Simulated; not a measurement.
Consider the formal exchange of groups at a Ge–B bond: `O[B]([GeH3])CCl` + `FC1CC1` → `F[C@H]1C[C@@H]1[GeH3]` + `OBCCl`.

Gas-phase electronic energies from the program, PBE0-D4/def2-TZVP geometries. CCSD(T)/CBS adds triple-zeta CCSD(T) − MP2 to the extrapolated MP2 energy (def2 sets, frozen cores). Functionals use def2-TZVPP. For Ge outer-core shells are correlated without core-valence functions, which leaves a few kJ/mol of doubt a bond. Scalar relativity is left out up to krypton. One conformer a species, not always the lowest.

`O[B]([GeH3])CCl`:

Z-matrix (Å, degrees):
```
Ge
B 1 2.083
H 1 1.541 2 110.6
H 1 1.535 2 113.8 3 -121.1
H 1 1.546 2 109.9 3 117.9
C 2 1.578 1 122.4 3 64.5
O 2 1.351 1 121.5 3 -116.1
Cl 6 1.797 2 103.6 1 73.6
H 6 1.089 2 115.0 1 -42.6
H 6 1.090 2 113.6 1 -170.3
H 7 0.961 2 114.4 1 -2.7
```

`FC1CC1`:

Z-matrix (Å, degrees):
```
C
C 1 1.482
C 1 1.482 2 61.3
F 1 1.365 2 117.6 3 -108.0
H 1 1.084 2 120.4 3 110.4
H 2 1.083 1 118.6 3 -109.0
H 2 1.083 1 116.4 3 106.8
H 3 1.083 1 116.4 2 -106.8
H 3 1.083 1 118.6 2 109.0
```

`F[C@H]1C[C@@H]1[GeH3]`:

```xyz
12

F     0.699    0.874    2.306
C    -0.035    0.256    1.335
C    -0.768    1.117    0.381
C     0.463    0.346   -0.064
Ge    0.331   -1.163   -1.273
H    -0.482   -0.660    1.707
H    -0.652    2.186    0.511
H    -1.747    0.801    0.041
H     1.355    0.956   -0.169
H     0.232   -0.679   -2.729
H    -0.946   -1.946   -0.917
H     1.551   -2.088   -1.128
```

`OBCCl`:

```xyz
8

O     0.143   -1.353    1.034
B     0.522   -0.121    0.670
C    -0.128    0.632   -0.553
Cl   -1.395   -0.340   -1.365
H    -0.558   -1.690    0.455
H     1.385    0.417    1.303
H     0.621    0.884   -1.306
H    -0.591    1.570   -0.238
```

```json
{"level": "PBE0-D4", "ΔE (kJ/mol)": "-6.4"}
{"level": "ωB97M-V", "ΔE (kJ/mol)": "-11.6"}
{"level": "HF/def2-QZVPP", "ΔE (kJ/mol)": "-15.3"}
{"level": "CCSD/CBS(def2)", "ΔE (kJ/mol)": "-12.0"}
```

(1) What does CCSD(T)/CBS give? (Best estimate.)

Largest T1 diagnostic among the species: 0.013.

Answers

(1) The calculation gave: -12.1 kJ/mol. The listed levels differ from it by 5.7, 0.5, -3.2, 0.1 kJ/mol.

CCSD(T)/CBS has its own doubt, a few kJ/mol and more with outer-core shells, so smaller differences from it don't rank the levels.

Wall times of runs on species here (8 to 12 atoms): PBE0-D4/def2-TZVPP single point (4 runs), 2.6 to 3.8 s each on 2 to 4 threads; B97M-V/def2-TZVPP single point (2 runs), 9.5 to 10 s each on 2 threads; wB97M-V/def2-TZVPP single point (4 runs), 9.5 to 14 s each on 2 to 4 threads; PBE0-D4/def2-TZVP relaxation (4 runs), 18 to 36 s each on 2 to 4 threads; PBE0-D4/def2-TZVP vibrational analysis (2 runs), 61 to 95 s each on 2 threads; CCSD(T)/def2-TZVPP single point (4 runs), 25 s to 5.5 min each on 2 to 4 threads. They ran on Arm Neoverse V1 or Arm Neoverse V2 (where recorded). Some hosts were shared, and the program was a development build.
